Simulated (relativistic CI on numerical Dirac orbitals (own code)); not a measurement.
# Sensitivity of the levels of Lv⁴⁵⁺ to α and to the nuclear radius

Calculated at this level of theory: Dirac-Coulomb-Breit CI, separate exchange-only KLI orbitals for each configuration, derivatives by finite differences, unscaled Slater integrals, QED left out (own radial code, finite nucleus).

CI space (outside the closed core [Kr] 4d10 4f14): 5s²5p⁶5d³, 5s²5p⁶5d²5f, 5s²5p⁵5d⁴, 5s²5p⁶5d5f², 5s²5p⁶5d²6s, 5s5p⁶5d⁴, 5s²5p⁶5d5f6s, 5s²5p⁶5d²6p. Levels of other configurations are missing.

With x = (α/α₀)² − 1 an excitation energy changes as ω = ω₀ + qx; K = 2q/ω₀ is the relative enhancement. Terms are leading LS components, so labels can repeat. The field-shift factor is F = δν/δ⟨r²⟩ for the transition from the lowest level.

Lowest level 5s²5p⁶5d³ ²D3/2.

```tsv
Level	ω₀ (cm⁻¹)	q (cm⁻¹)	K	F (GHz/fm²)
5s²5p⁶5d³ ⁴F5/2	379607	413600	2.18	216
5s²5p⁶5d³ ⁴P3/2	394262	412100	2.09	217
5s²5p⁶5d³ ⁴P1/2	410533	412500	2.01	218
5s²5p⁶5d³ ²H9/2	413054	411600	1.99	222
5s²5p⁶5d³ ²G7/2	413061	414400	2.01	219
5s²5p⁶5d³ ²D5/2	481034	418600	1.74	225
5s²5p⁶5d³ ⁴F7/2	784685	826000	2.11	437
5s²5p⁶5d³ ⁴F9/2	802299	827400	2.06	441
5s²5p⁶5d³ ⁴P3/2	810361	827400	2.04	435
5s²5p⁶5d³ ²P1/2	819509	826800	2.02	445
5s²5p⁶5d³ ⁴P5/2	820808	825900	2.01	429
5s²5p⁶5d³ ²H11/2	831761	825900	1.99	447
5s²5p⁶5d³ ²F5/2	852057	830300	1.95	437
5s²5p⁶5d³ ²F7/2	852313	825800	1.94	441
5s²5p⁶5d³ ²D3/2	908479	828900	1.82	451
5s²5p⁶5d³ ²G9/2	1206131	1.242e+06	2.06	660
5s²5p⁶5d³ ²P3/2	1240131	1.241e+06	2	664
5s²5p⁶5d³ ²D5/2	1268321	1.239e+06	1.95	666
5s²5p⁵5d⁴ ⁴P°3/2	1463330	117900	0.161	427
5s²5p⁵5d⁴ ⁴D°5/2	1816232	530600	0.584	643
5s²5p⁵5d⁴ ⁴P°1/2	1843795	531000	0.576	633
5s²5p⁵5d⁴ ²D°3/2	1848634	527500	0.571	643
5s²5p⁵5d⁴ ²F°7/2	1848710	530200	0.574	646
```

At this charge energies of transitions that change n are usually good to better than 1 %, and those within a shell (Δn = 0) to a few per cent.
